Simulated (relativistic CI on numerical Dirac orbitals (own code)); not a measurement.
Es37+: q coefficients and field-shift factors

Computed by Dirac-Coulomb-Breit CI, KLI orbitals optimised for each configuration, derivatives by finite differences, unscaled Slater integrals, QED left out (own radial code, finite nucleus).

CI space (outside the closed core [Kr] 4d10): 4f14 5s2, 4f14 5s 5p, 4f14 5p2, 4f14 5s 5d, 4f14 5s 5f, 4f14 5d2, 4f12 5s2 5p2, 4f14 5p 5d. Levels of other configurations are missing.

With x = (α/α₀)² − 1 an excitation energy changes as ω = ω₀ + qx; K = 2q/ω₀ is the relative enhancement. Terms are leading LS components, so labels can repeat. The field-shift factor is F = δν/δ⟨r²⟩ for the transition from the lowest level.

Lowest level 4f14 5s2 1S_0.

```tsv
Level	ω₀ (cm⁻¹)	q (cm⁻¹)	K	F (GHz/fm²)
4f14 5s 5p 3P°_0	605490	168700	0.557	-6760
4f14 5s 5p 3P°_1	654079	185200	0.566	-6800
4f14 5p2 3P_0	1372438	370400	0.54	-13600
4f14 5s 5p 3P°_2	1573359	1.619e+06	2.06	-7940
4f14 5s 5p 1P°_1	1671477	1.601e+06	1.92	-7860
4f14 5p2 3P_1	2294097	1.797e+06	1.57	-14800
4f14 5p2 1D_2	2304086	1.794e+06	1.56	-14500
4f14 5s 5d 3D_1	2650510	1.673e+06	1.26	-7870
4f14 5s 5d 3D_2	2674614	1.683e+06	1.26	-7960
4f14 5s 5d 3D_3	2826449	1.862e+06	1.32	-7850
4f14 5s 5d 1D_2	2872220	1.876e+06	1.31	-8120
4f14 5p2 3P_2	3278585	3.193e+06	1.95	-15600
4f14 5p 5d 3F°_2	3291618	1.863e+06	1.13	-14700
```

At this charge energies of transitions that change n are usually good to better than 1 %, and those within a shell (Δn = 0) to a few per cent.
